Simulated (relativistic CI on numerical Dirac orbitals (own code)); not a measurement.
Sensitivity of the levels of Fm XLVI to α and to the nuclear radius

Computed by Dirac-Coulomb-Breit CI, KLI orbitals optimised for each configuration, derivatives by finite differences, unscaled Slater integrals, QED left out (own radial code, finite nucleus).

Configuration list (outside the closed core [Ar] 3d10 4p6 4d10): 4s2 4f9, 4s 4f10, 4f11, 4f10 5s, 4f9 5s2. Levels of other configurations are missing.

With x = (α/α₀)² − 1 an excitation energy changes as ω = ω₀ + qx; K = 2q/ω₀ is the relative enhancement. Terms are leading LS components, so labels can repeat. The field-shift factor is F = δν/δ⟨r²⟩ for the transition from the lowest level.

Lowest level 4s2 4f9 4I°_15/2.

| Level | ω₀ (cm⁻¹) | q (cm⁻¹) | F (GHz/fm²) |
| --- | --- | --- | --- |
| 4s2 4f9 4F°_9/2 | 37433.3 | 611.3 | 1.21 |
| 4s2 4f9 4G°_11/2 | 49714.9 | 7735 | 2.69 |
| 4s2 4f9 2P°_3/2 | 67549.0 | -343 | 2.04 |
| 4s2 4f9 2D°_5/2 | 112250.0 | 13450 | 5.56 |
| 4s2 4f9 2F°_7/2 | 126109.8 | 35720 | 9.09 |
| 4s2 4f9 6H°_13/2 | 143159.5 | 158500 | 27.1 |
| 4s2 4f9 6H°_15/2 | 156393.8 | 141400 | 25.3 |
| 4s2 4f9 6F°_11/2 | 168574.0 | 161600 | 28.4 |
| 4s2 4f9 4F°_7/2 | 175959.6 | 157100 | 27.9 |
| 4s2 4f9 6F°_9/2 | 177963.1 | 162000 | 28.7 |
| 4s2 4f9 4K°_17/2 | 187442.6 | 141800 | 26.7 |
| 4s2 4f9 4M°_21/2 | 192093.8 | 140500 | 26.9 |
| 4s2 4f9 4L°_19/2 | 195141.6 | 140900 | 27 |

At this charge energies of transitions that change n are usually good to better than 1 %, and those within a shell (Δn = 0) to a few per cent.

Q: Which transition from the lowest level has the largest |K|?

A: 4s2 4f9 6H°_13/2 at 143159.5 cm⁻¹, K = 2.21.
